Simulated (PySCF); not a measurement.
## BAt⁺ at M06-2X

Computed with M06-2X; PySCF, scalar-relativistic core potentials, basis sets B def2-SVPD, At def2-SVPD with ECP60.

- state: ²Σ⁺ (doublet), unpaired electrons σ ↑
- bond length: 2.051 Å
- harmonic wavenumber: 727 cm⁻¹
- force constant: 3.25 mdyn/Å
- rotational constant Be: 0.3830 cm⁻¹
- anharmonicity ωexe: 5.36 cm⁻¹
- vibration–rotation constant αe: 0.00293 cm⁻¹
- bond order (Mayer): 2.02
- dipole moment (positive dipole points towards At; it is taken about the centre of mass and depends on that origin): -3.11 D

These are scalar-relativistic numbers at best; spin–orbit coupling would shift them, the dissociation energy most. The state was picked by a PBE0 search and need not be the measured ground state.
